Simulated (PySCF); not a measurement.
# A survey of ¹⁷O NMR shifts

- GFN2-xTB structure
- shieldings: GIAO PBE0/pcSseg-1
- program: PySCF 2.14.0 with density-fitted response routines
- isolated molecule, non-relativistic, single conformer, equivalent nuclei averaged

Shieldings were converted by a linear fit to measured shifts: ¹⁷O (scatter 10.7 ppm rms, 12.2 ppm with the 3 outliers that the fit left out vs liquid water, solution or neat liquid). A few per cent of atoms miss by over 2 rms, more outside the fitted compound classes.

**Question.** Give the ¹⁷O shifts of `O=C([SiH3])OCO[SiH3]`.

**Answer.** 
```tsv
compound	environment	δ (ppm)
[O:1]=[C:2]([SiH3:3])[O:4][CH2:5][O:6][SiH3:7]	O1: ester carbonyl oxygen	433.1
[O:1]=[C:2]([SiH3:3])[O:4][CH2:5][O:6][SiH3:7]	O4: ester alkoxy oxygen	223.9
[O:1]=[C:2]([SiH3:3])[O:4][CH2:5][O:6][SiH3:7]	O6: oxygen bonded to C, Si	9.1
```

**Question.** Order these by ¹⁷O shift, lowest first.
A. O=C1NCC[C@@H]1CF
B. CCC(C)(C)S(=O)(=O)Cl
C. O=S1(=O)C=CCC1
D. C=C(c1ccccc1)[S@@](C)=O
E. CC(C)[P@](=N)(CO)C[SiH3]
F. CCc1nnc(C2CC2)o1

**Answer.** E (-31.8 ppm, alcohol oxygen), D (7.5 ppm, S=O oxygen), C (186.6 ppm, S=O oxygen), B (222.3 ppm, S=O oxygen), F (265.7 ppm, aromatic ring oxygen), A (315.9 ppm, amide-type carbonyl oxygen).

In solution the two oxygens of a carboxylic acid give one averaged line by proton exchange, and hydrogen bonding shields acid and N–H amide carbonyl oxygens by tens of ppm; neither is in these numbers.

Time and hardware: 7 timed runs behind this (PBE0/pcSseg-1 NMR shielding; inputs of 13 to 25 atoms) took 18 s to 2 min of wall time each (median 50 s), on one thread of various Arm Neoverse and Intel Xeon processors (where recorded). Some hosts were shared with other jobs, which can slow a run.
